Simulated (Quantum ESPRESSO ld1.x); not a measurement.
One sound ld1.x (Quantum ESPRESSO 7.5) input for the curium ion Cm3+ gives E = -31209.175 hartree in 35 iterations:

```
 &input
    zed=96.0,
    iswitch=1,
    rel=1,
    lsd=1,
    dft='PZ',
    config='[Rn] 5f7',
    prefix='ld1',
    max_out_wfc=37,
    file_charge='ld1.rho',
 /
```

Changed or added lines, one case at a time, and what came of them:

- config='[Rn] 5f7 8s1': refused. The program stops in el_config with "wrong main quantum number": the config string takes n from 1 to 7 alone.
- xmin=0.0: ignored. A value of zero is read as not set, so the default xmin is used, as the mesh line shows.
- tr2=1e-22: usable despite the warning. The threshold lies below the rounding noise, so the cycle runs to its limit and warns, but the energy differs from the sound run by less than 1e-5 hartree.
- dft='B3LPY': silently wrong. The misspelt name is read as B3LYP (index line 7 12 9 7), and as for B3LYP no exact exchange is computed, so the numbers are not those of the hybrid.
- rel=4: refused. The program stops in ld1_readin with "wrong rel": rel takes 0, 1 or 2.
- config='[Rn] 5f7 7d-1': harmless. A negative occupation marks a state as unused; the result equals that of the sound run.
- config='[Rn] 5f7 5f7': not converged. The string holds 100 electrons for Z = 96, so the species has charge -4 and is not the one meant. The extra electrons are not bound, and the cycle does not converge.
